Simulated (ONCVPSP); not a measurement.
**Building the ONCV potential for ytterbium (PBE, scalar-relativistic).**

```json
{
 "Element": "Yb",
 "Generator": "ONCVPSP 4.0.1",
 "Type": "optimised norm-conserving Vanderbilt (ONCV)",
 "Functional": "PBE",
 "Relativity": "scalar-relativistic",
 "Frozen core": "[Kr] 4d10",
 "Valence charge": "24",
 "Reference configuration": "4f14 5s2 5p6 5d1 6s1",
 "Partial waves": "5s+6s: rc 1.65 bohr, ncon 4, nbas 9, qcut 6.2 1/bohr, 3 projectors, debl 2.4 Ha; 5p: rc 2.15 bohr, ncon 3, nbas 6, qcut 5 1/bohr, 2 projectors, debl 2 Ha; 5d: rc 3.45 bohr, ncon 4, nbas 9, qcut 5.2 1/bohr, 2 projectors, debl 3.8 Ha; 4f: rc 1.15 bohr, ncon 4, nbas 9, qcut 16.6 1/bohr, 2 projectors, debl 0.4 Ha",
 "Local potential": "polynomial inside 1.00 bohr (lpopt 5, dvloc0 0 Ha)",
 "Core correction": "polynomial model core, fcfact 0.65"
}
```

(1) Is a potential produced?

## Answers

(1) No. ONCVPSP 4.0.1 stopped with "sratom123: lschfb convergence ERROR n,l,iter= 4 3 2": the all-electron bound-state solver failed for one shell.

Time and hardware: the ONCVPSP run behind this lasted 0.03 s of wall time on one thread (processor not recorded).
